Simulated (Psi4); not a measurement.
# How methods differ on SnHSCl (SMILES [SH][Sn][Cl])

SnHSCl has 4 atoms, charge 0, and is taken as a singlet. As SMILES, `[SH][Sn][Cl]`. The coordinates come from a PBE0-D4/def2-TZVP relaxation.

Quantity: the HOMO–LUMO gap, in eV. The values are calculated.

```tsv
level	kind	program	value (eV)	CPU time
TPSS/def2-SVP (core potential)	meta-GGA	Psi4	3.14	37 s
B3LYP/def2-SVP (core potential)	global hybrid	Psi4	4.28	17 s
M06-2X/def2-SVP (core potential)	hybrid meta-GGA	Psi4	6.51	36 s
TPSSh/def2-SVP (core potential)	hybrid meta-GGA	Psi4	3.80	27 s
HSE06/def2-SVP (core potential)	range-separated hybrid	Psi4	3.90	21 s
wB97X-D/def2-SVP (density fitting, core potential)	range-separated hybrid	Psi4	7.98	5.2 s
wB97X-V/def2-SVP (core potential)	range-separated hybrid	Psi4	8.65	46 s
B2PLYP/def2-SVP (core potential, density fitting for correlation)	double hybrid	Psi4	6.44	9.8 s
```

The values span 3.14 to 8.65 eV. Orbital gaps aren't excitation energies, and those of double hybrids come from the SCF part alone; they tend to grow with the share of exact exchange. CPU times are rough (shared hosts, several kinds of processor and program).

Hardware used for the timed runs behind this: one thread of various AMD EPYC and Intel Xeon processors. The machines were shared with other jobs.
